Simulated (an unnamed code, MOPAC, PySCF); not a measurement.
Species: C3H6O, net charge 0, singlet state. SMILES: CCC=O
Geometry from a B3LYP-D3(BJ)/def2-TZVP (unnamed code) optimisation:
```xyz
10

C     -1.5238     0.0613     0.0765
C     -0.3288    -0.3284    -0.7795
C      1.0078    -0.0772    -0.1359
O      1.1675     0.3908     0.9614
H     -1.5255    -0.4909     1.0163
H     -1.4953     1.1225     0.3239
H     -2.4572    -0.1461    -0.4476
H     -0.3236     0.2053    -1.7384
H     -0.3534    -1.3908    -1.0534
H      1.8839    -0.3607    -0.7585
```

Unscaled harmonic wavenumbers (cm⁻¹) in rising order, each level at the stationary point that it reaches from this structure (no distance between atoms moves by over 0.3 Å); the order of modes can differ between levels, and a negative number is imaginary. B3LYP-D3(BJ)/def2-TZVP (PySCF, at the structure above): 141, 231, 257, 670, 673, 852, 906, 1007, 1113, 1149, 1283, 1367, 1411, 1425, 1450, 1495, 1501, 1807, 2864, 3005, 3023, 3049, 3113, 3115.

AM1 (MOPAC): 58, 146, 265, 662, 738, 932, 1017, 1127, 1130, 1192, 1235, 1361, 1384, 1387, 1393, 1419, 1438, 2059, 3009, 3063, 3066, 3081, 3087, 3159. Zero-point energy 53.5 against 52.8 kcal/mol; where all levels lie over 400 cm⁻¹, the wavenumbers are on average 1.023 times those of B3LYP-D3(BJ)/def2-TZVP.

HF/3-21G (unnamed code): 140, 251, 292, 731, 765, 888, 1016, 1077, 1205, 1277, 1425, 1484, 1556, 1586, 1621, 1669, 1671, 1920, 3153, 3197, 3218, 3220, 3278, 3286. Zero-point energy 57.1 against 52.8 kcal/mol; where all levels lie over 400 cm⁻¹, the wavenumbers are on average 1.089 times those of B3LYP-D3(BJ)/def2-TZVP.

HF/6-31G* (unnamed code): 141, 253, 279, 722, 741, 915, 989, 1081, 1207, 1272, 1406, 1516, 1550, 1573, 1607, 1640, 1643, 2026, 3143, 3192, 3214, 3222, 3285, 3297. Zero-point energy 57.1 against 52.8 kcal/mol; where all levels lie over 400 cm⁻¹, the wavenumbers are on average 1.087 times those of B3LYP-D3(BJ)/def2-TZVP.

B3LYP/6-31G* (unnamed code): 135, 232, 258, 673, 679, 858, 907, 1010, 1120, 1156, 1293, 1382, 1431, 1447, 1482, 1525, 1530, 1835, 2893, 3019, 3042, 3067, 3136, 3140. Zero-point energy 53.3 against 52.8 kcal/mol; where all levels lie over 400 cm⁻¹, the wavenumbers are on average 1.010 times those of B3LYP-D3(BJ)/def2-TZVP.
